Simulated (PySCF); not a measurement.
Constitutional and geometric isomers with formula CH3B2N. Isolated molecules, 0 K electronic values unless said otherwise. One relaxed conformer stands for each flexible species; it need not be the lowest. Strings in code marks are SMILES.

The S1–T1 gap (TDA) from two functionals at the same geometries (PBE0-D3(BJ)/def2-TZVP), both in PySCF: PBE-D3(BJ)/def2-TZVP and PBE0-D3(BJ)/def2-TZVP. Excitations are Tamm–Dancoff values on a coarser integration grid. The basis has no diffuse functions, so Rydberg states are missing or too high.

```tsv
species	PBE0-D3(BJ)/def2-TZVP (eV)
`[H]/B=C\B=N`	0.39
`NC1=BB1`	0.49
`B(B)=C=N`	0.61
`C1=BB1N`	0.85
```

### Question
What does PBE-D3(BJ)/def2-TZVP give for each?

### Answer

- `[H]/B=C\B=N`: 0.33
- `NC1=BB1`: 0.44
- `B(B)=C=N`: 0.57
- `C1=BB1N`: 0.62
Over these rows, drawn at random from the members with no instability flagged (it was tested for open shells, ions and some series alone), PBE minus PBE0-D3(BJ): mean -0.09 eV, from -0.23 eV to -0.04 eV.
